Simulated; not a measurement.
Two isomers of CH8AlBOSi: A = `CO[SiH2][BH][AlH2]`, B = `BCO[SiH2][AlH2]`.

Computed with an electronic-structure code on PBE0-D4/def2-TZVP structures; ΔE is electronic, products minus reactants. CCSD(T)/CBS adds triple-zeta CCSD(T) − MP2 to the extrapolated MP2 energy (def2 sets, frozen cores). DFT in def2-TZVPP. B3LYP here is the variant with VWN-RPA as its local correlation; programs differ in this. Each species was taken in one conformer, which may not be the lowest.

A:

```xyz
13

C    -0.2022    2.5726    0.0557
O     0.3270    1.6704    0.9961
Si    0.7777    0.1364    0.5903
B    -0.5985   -1.0483   -0.2433
Al   -0.3535   -3.1315   -0.4642
H    -0.5033    3.4802    0.5819
H     0.5425    2.8425   -0.7030
H    -1.0816    2.1594   -0.4532
H     1.8756    0.1687   -0.4361
H     1.3342   -0.4375    1.8437
H    -1.5961   -0.5432   -0.6875
H    -0.9139   -4.1230    0.6493
H     0.3921   -3.7467   -1.7296
```

B:

Z-matrix (Å, degrees):
```
C
O 1 1.415
B 1 1.550 2 117.9
H 1 1.103 2 107.7 3 120.1
H 1 1.107 2 111.5 3 -127.8
Si 2 1.654 1 121.5 3 82.4
H 3 1.197 1 117.6 2 178.1
H 3 1.195 1 122.3 2 -0.8
Al 6 2.473 2 113.0 1 62.4
H 6 1.501 2 110.2 1 -60.2
H 6 1.489 2 105.3 1 -175.2
H 9 1.591 6 120.1 2 167.0
H 9 1.592 6 121.6 2 -13.4
```

Problem. Which is lower in electronic energy at CCSD(T)/CBS, and by how much? (Estimate.)

Solution. The calculation gave: B, by 25.4 kJ/mol.

Problem. Give E(B) − E(A) in kJ/mol with HF/def2-TZVPP, CCSD/def2-TZVPP, MP2/def2-TZVPP, r2SCAN-D4, B3LYP-D4, ωB97M-V, PBE-D4. (An estimate is asked.)

Solution. Computed: HF/def2-TZVPP -27.2, CCSD/def2-TZVPP -24.5, MP2/def2-TZVPP -29.4, r2SCAN-D4 -25.3, B3LYP-D4 -28.6, ωB97M-V -28.8, PBE-D4 -25.3. None reverses the order clearly.

Largest T1 diagnostic: 0.013.

Wall-clock times of runs on species here (13 atoms): PBE-D4/def2-TZVPP single point (2 runs), 3.3 s each; PBE0-D4/def2-TZVPP single point (2 runs), 3.7 to 4.1 s each; B3LYP-D4/def2-TZVPP single point (2 runs), 6 to 6.5 s each; wB97M-V/def2-TZVPP single point (2 runs), 15 to 16 s each; PBE0-D4/def2-TZVP relaxation (2 runs), 41 to 68 s each; CCSD(T)/def2-TZVPP single point (2 runs), 3 to 3.8 min each. They ran on 4 threads of Arm Neoverse V1. The hosts were shared, so the times are rough. The program was a development build.
